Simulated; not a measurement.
**Reading a saddle point**

A first-order saddle point of CH$_{4}$BFO, singlet, PBE0-D4/def2-TZVP, with one imaginary mode of 1037i cm⁻¹:

```
atom    x (Å)    y (Å)    z (Å)
  B1  -0.3103  -0.7649   0.1893
  F2  -0.2120  -0.8027  -1.5306
  O3  -1.0876   0.2187   0.6866
  C4   0.2292   0.7447   0.3165
  H5   0.4112  -0.0837  -0.9823
  H6  -0.0368  -1.8590   0.5455
  H7   0.1338   1.5734  -0.3866
  H8   0.8726   0.9735   1.1615
```

Basis: def2-TZVPP and def2-QZVPP; cores frozen in the correlated methods. Extrapolation: Hartree–Fock as exp(−7.88 √X), correlation as X^−2.97.

Question: Which contacts change along the imaginary mode, and what lies on either side? (Judge from chemistry; the calculation decides.)

Answer: The calculation gives: The step is CH₄BFO ([CH3][O][BH][F]) → CH₃BO ([BH]1[CH2][O]1) + HF, with the molecules in contact on both sides. Shortening one way: B1–C4, F2–H5; lengthening the same way: B1–F2, C4–H5.
```json
{"pair": "B1–C4", "one side (Å)": "2.42", "saddle (Å)": "1.61", "other side (Å)": "1.53"}
{"pair": "F2–H5", "one side (Å)": "2.37", "saddle (Å)": "1.10", "other side (Å)": "0.93"}
{"pair": "B1–F2", "one side (Å)": "1.33", "saddle (Å)": "1.72", "other side (Å)": "3.14"}
{"pair": "C4–H5", "one side (Å)": "1.09", "saddle (Å)": "1.55", "other side (Å)": "2.08"}
```

Question: Which side is lower, and how far does the saddle lie above each? (Judge from chemistry; the value comes from the calculation.)

Answer: Computed: The side with B1–F2, C4–H5 short is lower by 70.14 kcal/mol; the saddle lies 90.64 kcal/mol above it and 20.50 kcal/mol above the other (CCSD(T) at an estimated basis limit (MP2 extrapolated from triple and quadruple zeta, plus CCSD(T) − MP2 in triple zeta); electronic energies).

T1 diagnostic: at most 0.015.

Labels in which every atom is bracketed show which atoms are joined, not bond orders.

For scale, one of the runs: CCSD(T)/def2-TZVPP, 180 basis functions, launched by `dft run in.yaml --threads 2 --pin off --events-out ev --progress --plain --max-ram 4352MiB`. Hardware: 2 CPU threads, shared host. Wall time 51 s; peak host memory 1.9 GiB.
